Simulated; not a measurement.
Sg II, 105 electrons, occupied as [Rn] 5f14 6d3 7s2.

All-electron calculation, non-relativistic Kohn-Sham, PBE, spin-polarised, spherical densities, point nucleus; open shells are filled with parallel spins first (spin-orbit coupling, left out, can overturn this in heavy ions); relativity is left out, which matters for an element this heavy. Program: a radial shooting solver on a logarithmic mesh with Libxc functionals.

Energy parts (hartree):
| part | energy |
|---|---|
| total | -35929.4278 |
| kinetic | 35923.2062 |
| electron-nucleus | -85198.8238 |
| Hartree | 13895.6393 |
| exchange-correlation | -549.4496 |

Orbitals (lengths in bohr, moments of r in powers of bohr; r(90%) holds 90 % of the orbital's charge):
orbital	occ.	eigenvalue (hartree)	<r>	r(90%)	<1/r>
1s up	1	-4954.737	0.01425	0.0253	105.4
1s down	1	-4954.737	0.01425	0.0253	105.4
2s up	1	-884.6792	0.05933	0.0907	25.15
2s down	1	-884.6758	0.05933	0.0907	25.15
2p up	3	-860.0202	0.04995	0.0804	25.21
2p down	3	-860.0176	0.04995	0.0804	25.21
3s up	1	-233.8225	0.1461	0.212	10.03
3s down	1	-233.8214	0.1461	0.212	10.03
3p up	3	-221.3701	0.1381	0.205	10.01
3p down	3	-221.3691	0.1381	0.205	10.01
3d up	5	-198.0947	0.1190	0.183	9.975
3d down	5	-198.0928	0.1190	0.183	9.975
4s up	1	-63.79640	0.3042	0.431	4.675
4s down	1	-63.79458	0.3042	0.431	4.675
4p up	3	-57.75640	0.3015	0.432	4.607
4p down	3	-57.75440	0.3015	0.432	4.607
4d up	5	-46.41755	0.2934	0.430	4.477
4d down	5	-46.41504	0.2934	0.430	4.477
4f up	7	-30.48192	0.2727	0.414	4.288
4f down	7	-30.47956	0.2727	0.414	4.288
5s up	1	-14.83068	0.6044	0.849	2.266
5s down	1	-14.82620	0.6045	0.849	2.265
5p up	3	-12.27460	0.6220	0.880	2.180
5p down	3	-12.27022	0.6220	0.880	2.180
5d up	5	-7.67631	0.6667	0.962	1.992
5d down	5	-7.67154	0.6665	0.961	1.992
5f up	7	-1.99877	0.8167	1.25	1.593
5f down	7	-1.98757	0.8131	1.24	1.598
6s up	1	-2.44685	1.331	1.89	0.9704
6s down	1	-2.39611	1.324	1.87	0.9778
6p up	3	-1.68952	1.469	2.11	0.8725
6p down	3	-1.63010	1.461	2.10	0.8796
6d up	3	-0.57909	2.010	3.03	0.6320
6d down	0	-0.51226	2.045	3.12	0.6259
7s up	1	-0.41424	3.357	4.82	0.3705
7s down	1	-0.38348	3.474	5.00	0.3554

The highest occupied level is 7s down at -10.435 eV. The configuration is held as typed, so some empty levels lie below it. The spin density at the nucleus is -0.624 e/bohr^3 (1s -0.015, 2s -0.076, 3s -0.100, 4s 0.007, 5s 0.269, 6s -3.238, 7s 2.529). The density falls to 0.001 e/bohr^3 at r = 4.80 bohr. Spin moment in Bohr magnetons: 3.

Run time: the run behind this took 0.37 s of wall time on one thread (processor not recorded).
